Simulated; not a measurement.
Xe II, 53 electrons, occupied as [Kr] 4d10 5s1 5p5 6s1 (not the ground configuration). Method: scalar-relativistic Kohn-Sham, exchange-only r2SCAN, spin-polarised, spherical densities, finite nucleus; open shells are filled with parallel spins first (spin-orbit coupling, left out, can overturn this in heavy ions); meta-GGA in the generalised Kohn-Sham scheme; Fermi nuclear charge, rms radius 4.7859 fm; computed with a radial shooting solver on a logarithmic mesh with Libxc functionals.

Local quantities along the radius. ELF = 1/(1 + alpha^2) is the electron localisation function; alpha = (tau - tau_W)/tau_unif compares the Pauli kinetic energy density with that of the uniform gas (summed over spins). tau is taken from the large components.

```
   r/bohr * ELF (the largest magnitude, 1, reaches the edge; | marks zero)
 0.001078 |                                                      *
 0.001255 |                                                      *
 0.001473 |                                                      *
 0.001715 |                                                      *
 0.001997 |                                                      *
 0.002324 |                                                      *
 0.002728 |                                                      *
 0.003176 |                                                      *
 0.003697 |                                                      *
 0.004304 |                                                      *
  0.00505 |                                                      *
  0.00588 |                                                      *
 0.006845 |                                                      *
 0.007968 |                                                      *
 0.009351 |                                                      *
  0.01089 |                                                      *
  0.01267 |                                                     *
  0.01475 |                                                    *
  0.01731 |                                                   *
  0.02016 |                                               *
  0.02346 |                                         *
  0.02732 |                               *
   0.0318 |                      *
  0.03732 |                 *
  0.04344 |                 *
  0.05058 |                      *
  0.05888 |                              *
   0.0691 |                                     *
  0.08044 |                                        *
  0.09364 |                                       *
    0.109 |                                 *
   0.1279 |                      *
   0.1489 |                 *
   0.1734 |                    *
   0.2018 |                              *
   0.2369 |                                      *
   0.2757 |                                         *
    0.321 |                                     *
   0.3737 |                       *
   0.4386 |          *
   0.5105 |             *
   0.5944 |                              *
   0.6919 |                                        *
   0.8055 |                                         *
   0.9453 |                                   *
      1.1 |                      *
    1.281 |             *
    1.491 |               *
     1.75 |                           *
    2.038 |                                    *
    2.372 |                                   *
    2.761 |                        *
     3.24 |         *
    3.772 |        *
    4.392 |                         *
    5.113 |                                              *
        6 |                                                    *
    6.985 |                                                      *
    8.131 |                                                      *
    9.466 |                                                      *
    11.11 |                                                      *
    12.93 |                                                      *
```

On this mesh the ELF has minima near r = 0.037, 0.15, 0.44, 1.3, 3.8 bohr, which separate the shells, and maxima near 0.080 (0.75), 0.28 (0.76), 0.81 (0.76), 2.0 (0.67).

Timing: the run behind this took 0.21 s of wall time on one thread of Arm Neoverse V2. The host was shared with other jobs, which can slow a run.
